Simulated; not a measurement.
Values are calculated unless marked as measured or tabulated.
All-electron atom: La10+ in [Ar] 3d10 4s2 4p4 4d10 5s1 5d2 (not the ground configuration).

Level of theory: scalar-relativistic Kohn-Sham, LDA (Slater exchange, Perdew-Zunger correlation), spin-polarised, spherical densities, point nucleus; open shells are filled with parallel spins first (spin-orbit coupling, left out, can overturn this in heavy ions) (a radial shooting solver on a logarithmic mesh with Libxc functionals).

Energy parts (eV):
total: -229772.09
kinetic: 243045.82
electron-nucleus: -548190.92
Hartree: 80547.41
exchange-correlation: -5174.40

Orbitals (lengths in bohr, moments of r in powers of bohr; r(max) is where P^2 peaks):
| orbital | occ. | eigenvalue (eV) | r(max) | <r^2> |
|---|---|---|---|---|
| 1s up | 1 | -38901.99 | 0.01609 | 0.0008549 |
| 1s down | 1 | -38900.88 | 0.01609 | 0.0008549 |
| 2s up | 1 | -6346.401 | 0.09101 | 0.01363 |
| 2s down | 1 | -6345.462 | 0.09101 | 0.01363 |
| 2p up | 3 | -5710.638 | 0.07312 | 0.01084 |
| 2p down | 3 | -5709.518 | 0.07312 | 0.01084 |
| 3s up | 1 | -1496.612 | 0.2605 | 0.09295 |
| 3s down | 1 | -1495.428 | 0.2605 | 0.09289 |
| 3p up | 3 | -1293.428 | 0.2548 | 0.09285 |
| 3p down | 3 | -1292.154 | 0.2548 | 0.09278 |
| 3d up | 5 | -1000.751 | 0.2097 | 0.07944 |
| 3d down | 5 | -999.4764 | 0.2097 | 0.07936 |
| 4s up | 1 | -434.5873 | 0.6030 | 0.4655 |
| 4s down | 1 | -431.1632 | 0.6031 | 0.4657 |
| 4p up | 3 | -366.9492 | 0.6275 | 0.5179 |
| 4p down | 1 | -363.5590 | 0.6277 | 0.5179 |
| 4d up | 5 | -268.4550 | 0.6555 | 0.6106 |
| 4d down | 5 | -265.1039 | 0.6558 | 0.6093 |
| 5s up | 1 | -174.9384 | 1.278 | 1.955 |
| 5s down | 0 | -170.2397 | 1.270 | 1.942 |
| 5d up | 2 | -119.5743 | 1.560 | 2.939 |
| 5d down | 0 | -114.6661 | 1.559 | 2.985 |

The highest occupied level is 5d up at -119.57 eV. The configuration is held as typed, so some empty levels lie below it. Summed over all electrons, <r^2> = 18.57 bohr^2, which gives a Langevin (diamagnetic) susceptibility term of -14.7 x 10^-6 cm^3/mol. Spin moment in Bohr magnetons: 5. The density falls to 0.001 e/bohr^3 at r = 2.89 bohr.

Time and hardware: the run behind this took 0.23 s of wall time on one thread (processor not recorded).
